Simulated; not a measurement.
## MP2, SCS-MP2 and SOS-MP2 from spin components

System: C3H7O (SMILES C[CH-]OC), charge -1, singlet, geometry from GFN2-xTB (a gas-phase anion, which may not be bound at this level). Level: MP2/3-21G. Sums are taken with unrounded values, so a last digit can differ.

Here is a job for the program.
Input:
```yaml
crystal:
  periodic: [false, false, false]
  atoms:
    - {symbol: O, position_ang: [0.27524919, -0.58420743, -0.62303532]}
    - {symbol: C, position_ang: [0.09401883, 0.90333784, -0.29403238]}
    - {symbol: C, position_ang: [1.02460482, -1.20359562, 0.34229042]}
    - {symbol: C, position_ang: [-1.27934567, 1.02284955, 0.39588235]}
    - {symbol: H, position_ang: [-0.06509560, 1.31189351, -1.33559503]}
    - {symbol: H, position_ang: [1.24877528, -2.23160334, 0.01033964]}
    - {symbol: H, position_ang: [1.98223373, -0.68204747, 0.53292018]}
    - {symbol: H, position_ang: [0.50182452, -1.27623020, 1.31766778]}
    - {symbol: H, position_ang: [-2.14125770, 0.55895431, -0.13156786]}
    - {symbol: H, position_ang: [-1.24810032, 0.57100939, 1.39663175]}
    - {symbol: H, position_ang: [-1.51604143, 2.08613261, 0.52904382]}
basis:
  gaussian:
    orbitals: 3-21G.json
total_charge: -1
magnetization: {spin_polarized: false}
correlation: {method: mp2}
```
The basis file holds 3-21G in the JSON format of the Basis Set Exchange.

It gave an SCF energy of -191.324592 Eh, a same-spin correlation energy of -0.084731 Eh and an opposite-spin one of -0.304407 Eh.

### Question
Work out the MP2, SCS-MP2 (6/5 and 1/3) and SOS-MP2 (1.3 and 0) correlation and total energies.

### Answer
MP2: -0.304407 + (-0.084731) = -0.389138 Eh, total -191.713730 Eh, as the program printed. SCS-MP2: 1.2 × (-0.304407) + (-0.084731)/3 = -0.393532 Eh, total -191.718124 Eh. SOS-MP2: 1.3 × (-0.304407) = -0.395729 Eh, total -191.720321 Eh. Opposite spins carry 78 % of the MP2 correlation; same-spin pairs are already kept apart by exchange.
